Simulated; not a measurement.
A set of 12 reactions (group exchange), with CCSD(T)/CBS values in kJ/mol:

```csv
reaction,ΔE
`N[Si](N)(O)[SiH3]` + `C=C` → `C=C[Si](N)(N)O` + SiH₄,-17.6
`BC1=C(C)S1` + `C=CCC` → `B/C=C/CC` + `CC1=CS1`,39.9
`C[Se][SiH2][Se]C` + `CC(=O)Cl` → `C[Se]C(C)=O` + `C[Se][SiH2]Cl`,-42.0
`C#C[SiH2][Te]C` + `C=CF` → `C=C(F)[Te]C` + `C#C[SiH3]`,92.8
`CBOC=O` + `O[SiH2]S` → `CB[SiH](O)S` + `O=CO`,142.0
`[CH3][GeH]([SiH3])[SH]` + `C[S][AlH][F]` → `C[S][Al]([F])[SiH3]` + `[CH3][GeH2][SH]`,9.6
`OC(F)=[Se]` + BH₃ → `BC(O)=[Se]` + H–F,-90.6
`C#C[SiH2][Te]C` + `C=C(O)F` → `C#C[SiH2]O` + `C=C(F)[Te]C`,-45.2
`[NH2][Cd][F]` + `Cc1cccc(O)c1` → `[CH3][Cd][F]` + `Nc1cccc(O)c1`,6.6
`OC(F)CF` + CH₄ → `CC(O)CF` + H–F,-16.4
`C=N[SiH2][TeH]` + `N=C(N)O` → `N[SiH2][TeH]` + `C=NC(=N)O`,-8.2
`CB(C)[SeH]` + `C#CN` → `NC#C[SeH]` + `CBC`,129.5
```

Program: an electronic-structure code. Geometries: PBE0-D4/def2-TZVP. ΔE: electronic, gas phase. CCSD(T)/CBS adds triple-zeta CCSD(T) − MP2 to the extrapolated MP2 energy (def2 sets, frozen cores). This one scheme is used for every species. Functionals use def2-TZVPP. B3LYP here is the variant with VWN-RPA as its local correlation; programs differ in this. def2 core potentials past Kr. For Cd, Ge, Se, Te outer-core shells are correlated without core-valence functions, which leaves a few kJ/mol of doubt a bond. Scalar relativity is left out up to krypton. One conformer a species, not always the lowest. Close contacts that the SMILES don't draw, and that count in the energies: S···B 2.13 Å in `CB[SiH](O)S`; Se···B 2.31 Å in `BC(O)=[Se]`.

Problem. Give the mean, mean absolute and largest difference (level minus CCSD(T)/CBS, kJ/mol) for: PBE-D4, PBE0-D4, ωB97X-V, ωB97M-V, B2PLYP, PBE, PBE0, B3LYP, HF/def2-TZVPP, MP2/def2-TZVPP, CCSD(T)/def2-TZVPP, MP2/def2-QZVPP, HF/CBS(def2), CCSD/CBS(def2). (An estimate is asked.)

Solution. Computed: 
| level | mean | mean absolute | largest |
| --- | --- | --- | --- |
| PBE-D4 | 0.4 | 13.9 | -38.7 |
| PBE0-D4 | 1.5 | 10.4 | 25.1 |
| ωB97X-V | 2.8 | 7.5 | 25.6 |
| ωB97M-V | 1.7 | 6.2 | 16.5 |
| B2PLYP | 2.1 | 6.4 | 15.8 |
| PBE | 0.7 | 13.8 | -32.5 |
| PBE0 | 1.6 | 10.3 | 23.3 |
| B3LYP | 3.4 | 9.8 | 24.1 |
| HF/def2-TZVPP | 10.8 | 18.0 | 68.3 |
| MP2/def2-TZVPP | -1.4 | 2.8 | -8.4 |
| CCSD(T)/def2-TZVPP | -0.1 | 2.5 | 6.1 |
| MP2/def2-QZVPP | -1.4 | 3.2 | -6.8 |
| HF/CBS(def2) | 10.7 | 18.0 | 70.8 |
| CCSD/CBS(def2) | 1.1 | 2.6 | 10.7 |

The largest T1 diagnostic in the set is 0.019, for `BC(O)=[Se]` (customary mark 0.02).

CCSD(T)/CBS is a level of theory with its own doubt, and the functionals carry their triple-zeta basis error, so these figures describe this set and don't rank the functionals.

Wall times of runs on species here (2 to 16 atoms): PBE-D4/def2-TZVPP single point (45 runs), 0.2 to 8 s each on 2 to 4 threads, plus one NVIDIA H100 GPU for 5 of the runs; B97M-V/def2-TZVPP single point (34 runs), 0.45 to 17 s each on 2 to 4 threads, plus one NVIDIA H100 GPU for 2 of the runs; MP2/def2-QZVPP single point (36 runs), 3.1 to 45 s each on 2 to 4 threads, plus one NVIDIA H100 GPU for 5 of the runs; PBE0-D4/def2-TZVP vibrational analysis (34 runs), 1.2 s to 3.8 min each on 2 to 4 threads, plus one NVIDIA H100 GPU for 2 of the runs. They ran on various AMD EPYC, Arm Neoverse and Intel Xeon processors (where recorded). Some hosts and some GPUs were shared, so the times are rough. The program was a development build.
